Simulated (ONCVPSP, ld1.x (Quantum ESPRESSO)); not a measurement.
## Pseudopotentials across the periodic table

Generated with ld1.x 7.5 (TM, RRKJ, ultrasoft, PAW), atompaw 4.2 or ONCVPSP 4.0.1. The cutoff is in Ry: for ld1.x and atompaw files where the sum of valence levels is converged to 10 mRy in a Bessel basis, for ONCV files where the hardest occupied wave has 1 mHa per electron of residual kinetic energy. The error is the largest all-electron minus pseudo excitation energy over each file’s own test configurations (ionisations up to +4, promotions, holes and added fractions of an electron), all of which were solved. The labels leave out finer settings (local radius, basis sizes, second energies), which also bear on the numbers. Spin-polarised tests are not counted. The rows are a selection from randomly drawn settings: files with unsolved tests, undetermined cutoffs or missed reference levels are left out.

A true bound ghost makes a file unfit for plane-wave use even where its test errors are small: the radial tests pick states by their node count and pass the ghost by.

```csv
element,potential,cutoff (Ry),largest error (meV),bound ghosts
V,"ONCV, LDA (Perdew-Wang 92), scalar-relativistic, rc 1.30/1.35/1.40 (spd), local smoothed, core correction yes, reference 3s2 3p6 3d3.5 4s1.5, qcut 7.1/9.1/13.3, projectors 2/2/3",109,+2.1,none
Mo,"RRKJ, BLYP, non-relativistic, rc 2.15/3.95/2.00 (spd), local s, core correction yes, reference 4d5 5s1 5p0",35,-664,none
Sn,"TM, PBEsol, scalar-relativistic, rc 1.95/2.20 (sp), local smoothed, core correction yes, reference 5s1 5p3",18,-236,"s, d"
Lu,"ONCV, LDA (Perdew-Zunger), scalar-relativistic, rc 1.75/2.25/2.15/1.10 (spdf), local f, core correction no, reference 4f14 5s2 5p6 5d1 6s1.5 6p0.5, qcut 7.9/5.6/4.8/13.8, projectors 2/2/2/0",187,-5.5,"s, p"
W,"ONCV, PW91, scalar-relativistic, rc 1.55/1.70/2.20 (spd), local smoothed, core correction yes, reference 5s2 5p6 5d4 6s2, qcut 9.2/10/6.6, projectors 2/1/2",55,-5.4,none
Np,"ONCV, LDA (Perdew-Zunger), scalar-relativistic, rc 2.30/1.90/3.30/1.20 (spdf), local smoothed, core correction no, reference 5f4 6s2 6p6 6d1, qcut 4.3/4.6/4.7/8.4, projectors 3/2/2/2",259,+91,"s, p, d"
```

Task: Fill in the row for Ge: ONCV, PBE, fully relativistic, rc 0.90/0.95/1.25 (spd), local smoothed, core correction yes, reference 3s2 3p6 3d10 4s2, qcut 15.8/14.3/13.4, projectors 3/2/2.

Result: cutoff 186 Ry, largest error +1.2 meV, bound ghosts: none.

Task: Fill in the row for Ga: ONCV, PBEsol, scalar-relativistic, rc 1.30/1.30/1.40 (spd), local smoothed, core correction yes, reference 3s2 3p6 3d10 4s2 4p0.5, qcut 10.7/13.4/10.6, projectors 2/2/2.

Result: cutoff 96 Ry, largest error -1.3 meV, bound ghosts: none.

Task: Fill in the row for Sn: ONCV, LDA (Perdew-Wang 92), scalar-relativistic, rc 1.75/2.70/1.40 (spd), local smoothed, core correction yes, reference 4d10 5s1.75 5p2.25, qcut 4.6/2.8/13.5, projectors 3/1/2.

Result: cutoff 91 Ry, largest error -22 meV, bound ghosts: s, p.

Timing: 9 timed runs behind this took 1.9 to 9.5 s of wall time each (median 5.4 s), on one thread (processor not recorded).
